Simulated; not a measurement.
Values are calculated unless marked as measured or tabulated.
Species: the tellurium ion Te49+. Configuration: [He] 2s1.

Level of theory: Dirac Kohn-Sham, B86b exchange with PBE correlation, spin-unpolarised, spherical densities, point nucleus (a radial shooting solver on a logarithmic mesh with Libxc functionals).

Energy parts (hartree):
total: -3107.00078
kinetic: 3363.05167
electron-nucleus: -6526.15391
Hartree: 95.10957
exchange-correlation: -39.00811

Orbitals (lengths in bohr, moments of r in powers of bohr; <r^-3> diverges for s and p1/2):
[
 {"orbital": "1s1/2", "occ.": "2", "eigenvalue (hartree)": "-1346.717", "<r^4>": "2.783e-06", "<r^-3>": "-", "<1/r>": "55.80", "small-component weight": "3.69e-02"},
 {"orbital": "2s1/2", "occ.": "1", "eigenvalue (hartree)": "-328.9284", "<r^4>": "0.0003643", "<r^-3>": "-", "<1/r>": "13.91", "small-component weight": "8.94e-03"}
]

The highest occupied level is 2s1/2 at -8950.6 eV. For comparison, the ionisation energy in NIST's Atomic Spectra Database is 9040.8 eV (theoretical). In exact Kohn-Sham theory the highest level is minus the ionisation energy, but local and semilocal functionals leave it too shallow, through self-interaction and a potential that decays too fast; potentials with the right tail come closer. Summed over all electrons, <r^2> = 0.01684 bohr^2, which gives a Langevin (diamagnetic) susceptibility term of -0.0133 x 10^-6 cm^3/mol.

Beside tabulated values, note that spin-unpolarised runs miss the spin-polarisation part of the exchange energy of open shells.

Cost: the calculation behind this took 0.03 s of wall time on one thread (processor not recorded).
